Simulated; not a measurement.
A set of 12 reactions (bond dissociation), with CCSD(T)/CBS values in kJ/mol:

```csv
reaction,ΔE
`O=C=NB(F)Cl` → `F[B]Cl`• + `[N]=C=O`•,579.3
`FCOC(F)(F)F` → `F[C](F)F`• + `[O]CF`•,438.5
`O[Si](F)(Cl)Br` → F• + `O[Si](Cl)Br`•,670.7
`CC(C)[O][InH][F]` → `C[CH]C`• + `[O][InH][F]`•,424.9
`F[SiH2]N[SiH](F)F` → `[NH][SiH](F)F`• + `F[SiH2]`•,532.1
`[OH][Ga]([SH])[Cl]` → `[SH][Ga][Cl]`• + `[OH]`•,459.2
`N#[C][Ge]([F])([Cl])[Cl]` → Cl• + `N#[C][Ge]([F])[Cl]`•,415.8
`F[SiH](Cl)[NH][GeH3]` → `[GeH3]`• + `[NH][SiH](F)Cl`•,426.8
`O[SiH](F)[SeH]` → `[SeH]`• + `O[SiH]F`•,378.6
`N[SiH2][S][GeH3]` → `[GeH3]`• + `N[SiH2][S]`•,354.7
`[NH2][AlH][N]([SiH3])[SiH3]` → `[NH2][AlH]`• + `[SiH3][N][SiH3]`•,501.7
`O=C=N[SiH2]F` → `[N]=C=O`• + `F[SiH2]`•,535.6
```

Computed with an electronic-structure code on PBE0-D4/def2-TZVP structures; ΔE is electronic, products minus reactants. CCSD(T)/CBS adds triple-zeta CCSD(T) − MP2 to the extrapolated MP2 energy (def2 sets, frozen cores). This one scheme is used for every species, atoms too. DFT in def2-TZVPP. B3LYP here is the variant with VWN-RPA as its local correlation; programs differ in this. No spin–orbit coupling; open shells (•) take unrestricted orbitals. Spin–orbit coupling would lower the free atoms: a little for Cl, F. Elements past krypton have def2 core potentials. For Br, Ga, Ge, In, Se outer-core shells are correlated without core-valence functions, so the limit isn't a true one: a few kJ/mol of doubt a bond, and 10 to 20 or more in all where bonds break to atoms. Scalar relativity is left out up to krypton. Each species was taken in one conformer, which may not be the lowest.

(1) Give the mean, mean absolute and largest difference (level minus CCSD(T)/CBS, kJ/mol) for: PBE-D4, r2SCAN-D4, B3LYP-D4, ωB97M-V, r2SCAN, HF/def2-TZVPP, SCS-MP2/def2-TZVPP, CCSD/def2-TZVPP, CCSD(T)/def2-TZVPP, MP2/def2-QZVPP, SCS-MP2/def2-QZVPP, HF/CBS(def2), MP2/CBS(def2), CCSD/CBS(def2). (An estimate is asked.)

The largest T1 diagnostic in the set is 0.026, for `[N]=C=O`• (customary mark 0.045).

CCSD(T)/CBS is a level of theory with its own doubt, and the functionals carry their triple-zeta basis error, so these figures describe this set and don't rank the functionals.

## Answers

(1) Computed: 
```json
{"level": "PBE-D4", "mean": "-27.6", "mean absolute": "27.6", "largest": "-48.0"}
{"level": "r2SCAN-D4", "mean": "-33.2", "mean absolute": "33.2", "largest": "-49.4"}
{"level": "B3LYP-D4", "mean": "-32.9", "mean absolute": "32.9", "largest": "-47.9"}
{"level": "ωB97M-V", "mean": "-9.1", "mean absolute": "9.6", "largest": "-20.0"}
{"level": "r2SCAN", "mean": "-35.3", "mean absolute": "35.3", "largest": "-51.3"}
{"level": "HF/def2-TZVPP", "mean": "-136.8", "mean absolute": "136.8", "largest": "-191.5"}
{"level": "SCS-MP2/def2-TZVPP", "mean": "6.2", "mean absolute": "9.4", "largest": "29.5"}
{"level": "CCSD/def2-TZVPP", "mean": "-24.2", "mean absolute": "24.2", "largest": "-32.7"}
{"level": "CCSD(T)/def2-TZVPP", "mean": "-14.1", "mean absolute": "14.1", "largest": "-19.5"}
{"level": "MP2/def2-QZVPP", "mean": "26.6", "mean absolute": "26.6", "largest": "48.5"}
{"level": "SCS-MP2/def2-QZVPP", "mean": "14.9", "mean absolute": "15.4", "largest": "38.2"}
{"level": "HF/CBS(def2)", "mean": "-137.0", "mean absolute": "137.0", "largest": "-191.3"}
{"level": "MP2/CBS(def2)", "mean": "32.7", "mean absolute": "32.7", "largest": "54.5"}
{"level": "CCSD/CBS(def2)", "mean": "-10.0", "mean absolute": "10.0", "largest": "-17.0"}
```

Wall times of runs on species here (2 to 14 atoms): PBE-D4/def2-TZVPP single point (31 runs), 0.55 to 12 s each on 2 to 4 threads, plus one NVIDIA H100 GPU for one of the runs; B3LYP-D4/def2-TZVPP single point (31 runs), 0.36 to 27 s each on 2 to 4 threads, plus one NVIDIA H100 GPU for one of the runs; B97M-V/def2-TZVPP single point (27 runs), 0.96 to 31 s each on 2 to 4 threads; CCSD(T)/def2-QZVPP single point (9 runs), 2.7 to 40 s each on 2 to 4 threads, plus one NVIDIA H100 GPU for 4 of the runs; PBE0-D4/def2-TZVP relaxation (31 runs), 1.4 s to 3.9 min each on 2 to 4 threads, plus one NVIDIA H100 GPU for one of the runs; PBE0-D4/def2-TZVP vibrational analysis (27 runs), 2.7 s to 6.4 min each on 2 to 4 threads. They ran on various AMD EPYC, Arm Neoverse and Intel Xeon processors (where recorded). Some hosts and some GPUs were shared with other jobs. The program was a development build.
